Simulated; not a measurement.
Final energies of H2N (charge +1) ([NH2+]) in kcal/mol relative to the state "triplet", each level at its own relaxed geometry (unnamed code in def2-TZVP; correlated levels with the program's default frozen cores; open shells unrestricted; singlets unrestricted at PBE, unrestricted at r2SCAN, unrestricted at B3LYP (VWN5), unrestricted at PBE0, unrestricted at CCSD(T)). These are local relaxations, not a global search.

A dagger marks a broken-symmetry M_S = 0 solution, which mixes the singlet with higher spin states; where it is the zero, the whole column rests on it.

The multiplicity alone is fixed; the levels may sit in different spatial states of the open shells.

CCSD(T) started from a stationary point reached with PBE0/def2-TZVP, and so inherits that basin.

The structure taken as zero, at frozen-core CCSD(T)/def2-TZVP:

```xyz
3

N     -0.0030     0.1638     0.0045
H     -1.0043    -0.1004     0.0039
H      1.0072    -0.0633    -0.0085
```
Charge +1, spin multiplicity 3.

```tsv
state	ends at CCSD(T) as	PBE	r2SCAN	B3LYP (VWN5)	PBE0	CCSD(T)
triplet	bonds of the start (C2v)	0.0	0.0	0.0	0.0	0.0
singlet	bonds of the start (C2v)	15.4†	14.6†	14.8†	16.5†	8.7†
```

singlet at CCSD(T): With <S²> = 1.00 for the reference, this M_S = 0 solution mixes singlet and triplet and is not a pure singlet.
